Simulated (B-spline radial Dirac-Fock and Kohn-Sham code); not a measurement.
**Core-hole lifetimes of Db⁷⁺**

System: Db⁷⁺, configuration [Rn] 5f12 (tabulated as the ground configuration, which this calculation does not bear out).

The run's input, task.json:

```json
{"items": [{
  "Z": 105,
  "q": 7,
  "cfg": [[1, 0, 2], [2, 0, 2], [2, 1, 6], [3, 0, 2], [3, 1, 6], [3, 2, 10], [4, 0, 2], [4, 1, 6], [4, 2, 10], [4, 3, 14], [5, 0, 2], [5, 1, 6], [5, 2, 10], [5, 3, 12], [6, 0, 2], [6, 1, 6]],
  "A": 268,
  "rrms": 5.9599,
  "do": ["binding", "quiet", "decay"],
  "holes": ["K", "L1", "L2", "L3", "M1", "M2", "M3", "M4", "M5", "N1", "N2", "N3", "N4", "N5", "N6", "N7"]
}]}
```

Launch: `python xray_run.py task.json out`

Method: a relativistic independent-particle model: LDA orbitals of the hole state, radiative multipoles to third order, Auger rates from the Coulomb interaction with a continuum orbital, Dirac-Fock energies. Computed with an atomic code on a B-spline grid.

Partial widths are in eV. Coster-Kronig decay leaves a hole in the same principal shell; its rates are the weakest part of the model, often 1.5 to 2.5 times too large and more for N holes. Holes without an open Auger channel, or with an unreliable SCF state, are not listed.

| hole | radiative | Auger | Coster-Kronig | total | fluorescence yield | lifetime (fs) |
| --- | --- | --- | --- | --- | --- | --- |
| 1s | 153 | 2.74 | 0 | 156 | 0.982 | 0.00422 |
| 2s | 4.97 | 2.45 | 11.4 | 18.8 | 0.264 | 0.0350 |
| 2p1/2 | 8.19 | 3.18 | 2.54 | 13.9 | 0.589 | 0.0473 |
| 2p3/2 | 6.62 | 5.37 | 0 | 12.0 | 0.552 | 0.0549 |
| 3s | 0.276 | 1.99 | 17.8 | 20.1 | 0.0138 | 0.0328 |
| 3p1/2 | 0.275 | 2.07 | 14.0 | 16.4 | 0.0168 | 0.0402 |
| 3p3/2 | 0.310 | 3.28 | 9.77 | 13.4 | 0.0232 | 0.0493 |
| 3d3/2 | 0.438 | 4.53 | 0.337 | 5.31 | 0.0824 | 0.124 |
| 3d5/2 | 0.396 | 4.92 | 0 | 5.32 | 0.0745 | 0.124 |
| 4s | 0.0215 | 0.726 | 13.0 | 13.7 | 0.00156 | 0.0479 |
| 4p1/2 | 0.0243 | 0.777 | 10.0 | 10.8 | 0.00225 | 0.0609 |
| 4p3/2 | 0.0156 | 0.931 | 8.19 | 9.13 | 0.00170 | 0.0721 |
| 4d3/2 | 0.0113 | 1.08 | 4.72 | 5.80 | 0.00195 | 0.113 |
| 4d5/2 | 0.00892 | 1.22 | 4.34 | 5.57 | 0.00160 | 0.118 |
